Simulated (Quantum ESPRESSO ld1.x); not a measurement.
Species: Fr63+. Configuration: [Ar] 3d6.

All-electron calculation, non-relativistic Kohn-Sham, LDA (Slater exchange, VWN5 correlation), spin-unpolarised, spherical densities, point nucleus; relativity is left out, which matters for an element this heavy. Program: ld1.x of Quantum ESPRESSO 7.5.

Energy parts (hartree):
| part | energy |
|---|---|
| total | -18625.7889 |
| kinetic | 18623.2514 |
| electron-nucleus | -39515.0604 |
| Hartree | 2490.4388 |
| exchange-correlation | -224.4187 |

Orbitals (lengths in bohr, moments of r in powers of bohr):
\begin{tabular}{lrrrrr}
orbital & occ. & eigenvalue (hartree) & <1/r> & <r> & <r^4> \\ \hline
1s & 2 & -3442.1790 & 86.41 & 0.01739 & 4.112e-07 \\
2s & 2 & -716.3702 & 20.55 & 0.07258 & 0.00006322 \\
2p & 6 & -698.2513 & 20.57 & 0.06122 & 0.00003919 \\
3s & 2 & -277.2040 & 8.419 & 0.1747 & 0.001746 \\
3p & 6 & -269.2662 & 8.379 & 0.1651 & 0.001487 \\
3d & 6 & -255.4498 & 8.292 & 0.1423 & 0.0009059 \\
\end{tabular}

The highest occupied level is 3d at -6951.1 eV. The density falls to 0.001 e/bohr^3 at r = 0.54 bohr. Summed over all electrons, <r^2> = 0.4381 bohr^2, which gives a Langevin (diamagnetic) susceptibility term of -0.347 x 10^-6 cm^3/mol. Virial ratio -V/T = 2.00014.

Cost: the calculation behind this needed 1.1 s of wall time on one thread (processor not recorded).
